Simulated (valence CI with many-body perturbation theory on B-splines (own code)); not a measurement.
The numbers below are computed, except where a source is named.
# Hyperfine factors and g values of No LXXXVIII

Method: relativistic CI+MBPT: five valence electrons over a frozen Dirac-Fock core [Ne], a basis of 9 s, 9 p, 8 d, 6 f, 3 g, 1 h functions for each j, with the one-electron correlation potential Σ1 (screened to all orders), the two-electron term Σ2, the three-electron term Σ3, Breit, model QED; selected single and double excitations, second order for the rest (own B-spline code, finite nucleus).

No measured spectrum was set against this ion. As an estimate, large intervals hold to a few tenths of a per cent, small ones and those within an open d or f shell to about a per cent. Among the levels kept, up to 620 cm⁻¹ of a level comes from second order outside the variational space, and about a tenth of that is noise between levels of different J, which matters for small intervals.

A/g_I is the dipole constant over the nuclear g factor μ/I (μ in nuclear magnetons, uniformly magnetised nucleus), B/Q the quadrupole constant per barn. Both hold the static response of the core; the bare values leave it out. Large factors of s and p1/2 electrons are usually good to 5 to 10 %; those of open d and f shells near neutrality can be off by tens of per cent, and small factors of p3/2, d and f electrons come from cancelling terms and can be off by a factor of two or in sign, in half-filled shells by more. B is blank for J = 1/2, where it vanishes, and for nearly pure S terms. Energies count from the lowest level.

Levels are named by their leading jj configuration (3d3/2^4 stands for four electrons in 3d with j = 3/2), which in mixed levels can hold well under half, so a name can repeat and another be missing. Letters in brackets count levels of one name in rising energy.

```csv
Level,E (eV),g,A/g_I (MHz),A/g_I bare,B/Q (MHz/b),B/Q bare
(3s^2 3p1/2^2 3p3/2) J=3/2,0.0,1.312,661000,656000,1450000,1440000
(3s^2 3p1/2^2 3d3/2) J=3/2,349.3,0.769,359000,373000,267000,273000
(3s^2 3p1/2^2 3d5/2) J=5/2,726.4,1.176,134000,141000,240000,242000
(3s^2 3p1/2 3p3/2^2) J=3/2,1753.1,1.442,-1820000,-1790000,44100,43600
(3s^2 3p1/2 3p3/2^2) J=5/2,1768.7,1.170,3160000,3120000,-2220,-2180
(3s^2 3p1/2 3p3/2^2) J=1/2,1792.9,0.624,1.31e+07,1.29e+07,,
(3s 3p1/2^2 3p3/2^2) J=5/2,2053.7,1.418,6910000,6800000,144000,143000
(3s^2 3p1/2 3p3/2 3d3/2) J=3/2 [a],2083.9,1.077,-3200000,-3140000,-208000,-205000
(3s^2 3p1/2 3p3/2 3d3/2) J=5/2 [a],2095.5,0.956,2360000,2340000,-92400,-87600
(3s 3p1/2^2 3p3/2^2) J=1/2,2095.9,1.267,2.36e+07,2.32e+07,,
(3s^2 3p1/2 3p3/2 3d3/2) J=1/2 [a],2104.0,0.868,8810000,8680000,,
(3s^2 3p1/2 3p3/2 3d3/2) J=3/2 [b],2106.6,0.940,2020000,2000000,-663000,-659000
(3s^2 3p1/2 3p3/2 3d3/2) J=7/2,2112.2,0.988,2310000,2290000,1710000,1700000
(3s^2 3p1/2 3p3/2 3d3/2) J=5/2 [b],2163.3,1.125,-244000,-229000,1530000,1520000
(3s^2 3p1/2 3p3/2 3d3/2) J=1/2 [b],2186.3,1.664,1.09e+07,1.07e+07,,
(3s^2 3p1/2 3p3/2 3d3/2) J=3/2 [c],2193.6,1.185,-2130000,-2080000,62800,59700
(3s 3p1/2^2 3p3/2 3d3/2) J=5/2 [a],2398.1,1.216,5720000,5630000,443000,437000
(3s 3p1/2^2 3p3/2 3d3/2) J=3/2 [a],2400.5,1.183,1630000,1610000,73900,69100
(3s 3p1/2^2 3p3/2 3d3/2) J=1/2 [a],2405.7,2.224,1.71e+07,1.68e+07,,
(3s 3p1/2^2 3p3/2 3d3/2) J=7/2,2415.5,1.189,5260000,5180000,1690000,1680000
(3s 3p1/2^2 3p3/2 3d3/2) J=3/2 [b],2437.5,1.011,3660000,3610000,-687000,-680000
(3s^2 3p1/2 3d3/2^2) J=5/2,2440.4,0.794,313000,326000,487000,485000
(3s^2 3p1/2 3p3/2 3d5/2) J=7/2 [a],2451.8,1.289,-1080000,-1060000,1570000,1560000
(3s 3p1/2^2 3p3/2 3d3/2) J=1/2 [b],2457.6,0.535,6640000,6550000,,
(3s^2 3p1/2 3p3/2 3d5/2) J=9/2,2469.4,1.160,1760000,1740000,1690000,1680000
(3s^2 3p1/2 3p3/2 3d5/2) J=3/2 [a],2473.0,1.300,-2380000,-2340000,-580000,-573000
(3s^2 3p1/2 3p3/2 3d5/2) J=5/2 [a],2478.2,1.086,2500000,2470000,-1050000,-1030000
(3s 3p1/2^2 3p3/2 3d3/2) J=5/2 [b],2481.6,0.862,-232000,-211000,623000,622000
(3s^2 3p1/2 3p3/2 3d5/2) J=5/2 [b],2500.8,1.283,-1190000,-1160000,-60700,-58000
(3s^2 3p1/2 3p3/2 3d5/2) J=7/2 [b],2507.0,1.123,2120000,2090000,-141000,-137000
(3s^2 3p1/2 3p3/2 3d5/2) J=3/2 [b],2520.8,0.925,4160000,4100000,140000,140000
(3s^2 3p1/2 3p3/2 3d5/2) J=1/2,2524.4,1.214,-4410000,-4330000,,
(3s^2 3p1/2 3d3/2^2) J=1/2,2540.9,0.623,1.26e+07,1.24e+07,,
(3s^2 3p1/2 3d3/2^2) J=3/2,2550.0,0.805,-2080000,-2030000,-140000,-138000
(3s 3p1/2^2 3p3/2 3d5/2) J=9/2,2751.6,1.311,4060000,4000000,1680000,1660000
(3s 3p1/2^2 3d3/2^2) J=3/2,2758.9,0.498,-6350000,-6220000,3920,4240
(3s 3p1/2^2 3d3/2^2) J=5/2,2774.9,1.021,7040000,6930000,12.4,-122
(3s 3p1/2^2 3p3/2 3d5/2) J=5/2,2779.3,1.340,6330000,6230000,-812000,-804000
(3s 3p1/2^2 3p3/2 3d5/2) J=7/2 [a],2789.4,1.257,2640000,2600000,674000,671000
(3s 3p1/2^2 3p3/2 3d5/2) J=3/2 [a],2796.3,1.100,-4300000,-4210000,-802000,-794000
```

The calculation behind this took 2.7 min (wall time) on one thread of Intel Xeon 6975P-C (Granite Rapids). The host was shared with other jobs, which can slow a run.
